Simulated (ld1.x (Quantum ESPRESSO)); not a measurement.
**What the settings do to the TM semilocal potential of mendelevium (Md)**

Base potential:

- Element: mendelevium (Md)
- Generator: ld1.x (Quantum ESPRESSO) 7.5
- Type: norm-conserving Troullier–Martins (semilocal form)
- Functional: PBE
- Relativity: scalar-relativistic
- Frozen core: [Rn]
- Valence charge: 15
- Reference configuration: 5f13 6d1 7s1 7p0
- Partial waves: 7s (bound): rc 2.70 bohr; 7p (bound, empty): rc 4.20 bohr; 6d (bound): rc 3.40 bohr; 5f (bound): rc 0.85 bohr
- Local potential: the f channel
- Core correction: a·sin(br)/r model core, default radius (core density twice the valence density)

Cutoffs, loose and tight: the cutoffs (Ry, on a coarse ladder) from which the occupation-weighted sum of valence levels, in a spherical-Bessel basis at the reference potential, stays within 10 and 1 mRy of its value at 400 Ry. They do not see the model core or the augmentation charge, which bear on the density cutoff. Test errors are all-electron minus pseudo excitation energies from the reference, over the configurations 5f13 6d0 7s2 7p0; 5f13 6d0 7s1 7p0; 5f13 6d0 7s0 7p0; 5f13 6d1 7s0 7p0; 5f12 6d1 7s1 7p0; 5f13 6d0.5 7s1.5 7p0; 5f12 6d1 7s2 7p0. A dash means not determined; rows that change the core or the reference have their own tests. The largest error is taken over the tests solved by every variant that gives reliable tests at all: 5f13 6d0 7s0 7p0; 5f13 6d0 7s1 7p0; 5f13 6d0 7s2 7p0; 5f13 6d0.5 7s1.5 7p0; 5f13 6d1 7s0 7p0.

Cutoffs are not given where the Bessel-basis levels miss the radial ones by over 6 mRy, ghosts where they miss by over 20 mRy; a channel whose overlap is not positive is not tested.

A semilocal file is local in each channel, so a ghost entry of none says nothing of the separable form that plane-wave codes build from it.

| change | outcome | cutoff, loose | cutoff, tight | bound ghosts | largest test error (meV) |
| --- | --- | --- | --- | --- | --- |
| base | generated | 300 Ry | over 300 Ry | none | -72 |
| all radii but the core radius scaled by about 0.77 (s 2.08, p 3.22, d 2.62, f 0.66 bohr) | generated | – | – | not determined | -67 |
| all radii but the core radius scaled by about 0.83 (s 2.24, p 3.46, d 2.80, f 0.70 bohr) | generated | – | – | none | -71 |
| all radii but the core radius scaled by about 0.96 (s 2.60, p 4.04, d 3.28, f 0.82 bohr) | generated | 300 Ry | over 300 Ry | none | -74 |
| all radii but the core radius scaled by about 1.05 (s 2.84, p 4.42, d 3.58, f 0.90 bohr) | generated | 260 Ry | 300 Ry | none | -70 |
| all radii but the core radius scaled by about 1.11 (s 3.00, p 4.68, d 3.78, f 0.94 bohr) | generated | 230 Ry | 300 Ry | none | -66 |
| all radii but the core radius scaled by about 1.18 (s 3.18, p 4.96, d 4.02, f 1.00 bohr) | generated | 230 Ry | 300 Ry | none | -61 |
| all radii but the core radius scaled by about 1.25 (s 3.36, p 5.24, d 4.24, f 1.06 bohr) | generated | 200 Ry | 300 Ry | none | -54 |
| all radii but the core radius scaled by about 1.32 (s 3.56, p 5.52, d 4.48, f 1.12 bohr) | generated | 200 Ry | 260 Ry | none | -51 |
| all radii but the core radius scaled by about 1.37 (s 3.68, p 5.74, d 4.64, f 1.16 bohr) | generated | 200 Ry | 260 Ry | none | -47 |

Question: What comes out with this change to the base: all radii but the core radius scaled by about 0.91 (s 2.44, p 3.80, d 3.08, f 0.78 bohr)?

Answer: outcome: generated; cutoff, loose: over 300 Ry; cutoff, tight: over 300 Ry; bound ghosts: none; largest test error (meV): -74.

Reading the sweep of the scale of all radii but the core radius (base = 1) (base included, trends over the rows without a ghost): The loose cutoff falls from 300 Ry at 0.96 to 200 Ry at 1.37. A larger radius leaves more room for a smooth pseudo-wave, so fewer plane waves are needed; a smaller one forces it to follow the all-electron wave where it bends sharply. The median size of the test errors (rows with all tests solved) rises from 5.0 meV at 0.83 to 27.4 meV at 1.37. More of the atom is replaced by a form fitted at one configuration, so other configurations suffer as the radius grows.

Run times: 11 timed runs behind this needed 2.5 to 2.8 s of wall time each (median 2.5 s), on one thread (processor not recorded).
